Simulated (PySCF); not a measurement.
## `CO[C@H]1C[C@H](C)[S@@]1=O`, C5H10O2S

Molfile (atoms numbered from 1):
```
C5H10O2S
     RDKit          3D

 18 18  0  0  0  0  0  0  0  0999 V2000
   -2.9088    0.3754   -0.2493 C   0  0  0  0  0  0  0  0  0  0  0  0
   -1.7244    1.1370   -0.1871 O   0  0  0  0  0  0  0  0  0  0  0  0
   -0.5847    0.3738   -0.3373 C   0  0  1  0  0  0  0  0  0  0  0  0
    0.7170    1.1257   -0.0935 C   0  0  0  0  0  0  0  0  0  0  0  0
    1.4289    0.0243    0.6913 C   0  0  2  0  0  0  0  0  0  0  0  0
    2.3399   -0.8625   -0.1226 C   0  0  0  0  0  0  0  0  0  0  0  0
   -0.1999   -0.8474    1.0658 S   0  0  0  0  0  4  0  0  0  0  0  0
   -0.1780   -2.1976    0.5008 O   0  0  0  0  0  0  0  0  0  0  0  0
   -2.9115   -0.3955    0.5302 H   0  0  0  0  0  0  0  0  0  0  0  0
   -3.7323    1.0671   -0.0890 H   0  0  0  0  0  0  0  0  0  0  0  0
   -3.0148   -0.1099   -1.2261 H   0  0  0  0  0  0  0  0  0  0  0  0
   -0.5933   -0.2222   -1.2602 H   0  0  0  0  0  0  0  0  0  0  0  0
    1.2319    1.4474   -0.9990 H   0  0  0  0  0  0  0  0  0  0  0  0
    0.5128    1.9999    0.5237 H   0  0  0  0  0  0  0  0  0  0  0  0
    1.9107    0.3583    1.6091 H   0  0  0  0  0  0  0  0  0  0  0  0
    2.6800   -1.7028    0.4786 H   0  0  0  0  0  0  0  0  0  0  0  0
    3.2070   -0.3028   -0.4691 H   0  0  0  0  0  0  0  0  0  0  0  0
    1.8109   -1.2620   -0.9847 H   0  0  0  0  0  0  0  0  0  0  0  0
  1  2  1  0
  2  3  1  0
  3  4  1  0
  4  5  1  0
  5  6  1  0
  7  5  1  6
  7  8  2  0
  7  3  1  0
  1  9  1  0
  1 10  1  0
  1 11  1  0
  3 12  1  6
  4 13  1  0
  4 14  1  0
  5 15  1  1
  6 16  1  0
  6 17  1  0
  6 18  1  0
M  END
```

Method used: PySCF, TDDFT CAM-B3LYP/def2-SVPD circular dichroism and optical rotation, one conformer, gas phase. Geometry: GFN2-xTB.

The molecule is flexible and this is one conformer; a measurement averages over conformers.

Problem. Draw the ECD and absorption spectra from the lowest 8 states, each a Gaussian of half-width 0.35 eV at 1/e height.

Solution. 
```tsv
E (eV)	λ (nm)	Δε (L mol⁻¹ cm⁻¹)	ε (L mol⁻¹ cm⁻¹)
4.66	266	+0.04	208
4.76	260	+0.08	433
4.86	255	+0.10	768
4.96	250	+0.04	1160
5.06	245	-0.30	1490
5.16	240	-1.17	1650
5.26	236	-2.86	1590
5.36	231	-5.43	1370
5.46	227	-8.46	1100
5.56	223	-11.05	891
5.66	219	-12.23	770
5.76	215	-11.61	739
5.86	211	-9.73	805
5.96	208	-7.72	994
6.06	204	-6.46	1330
6.16	201	-5.83	1820
6.26	198	-4.55	2410
6.36	195	-1.02	3010
6.46	192	+5.38	3510
6.56	189	+13.36	3800
6.66	186	+20.21	3830
6.76	183	+23.55	3590
6.86	181	+22.85	3140
6.96	178	+19.46	2620
7.06	176	+15.28	2090
```
Δε uses R in velocity form, ε uses f in length form. Only the states computed contribute, so the short-wavelength end is incomplete.

Cost: the PySCF run behind this (18 atoms in its input) took 2.1 min of wall time on one thread of Intel Xeon Platinum 8259CL, with a peak memory of 1.1 GiB. The host was shared with other jobs, which can slow a run.
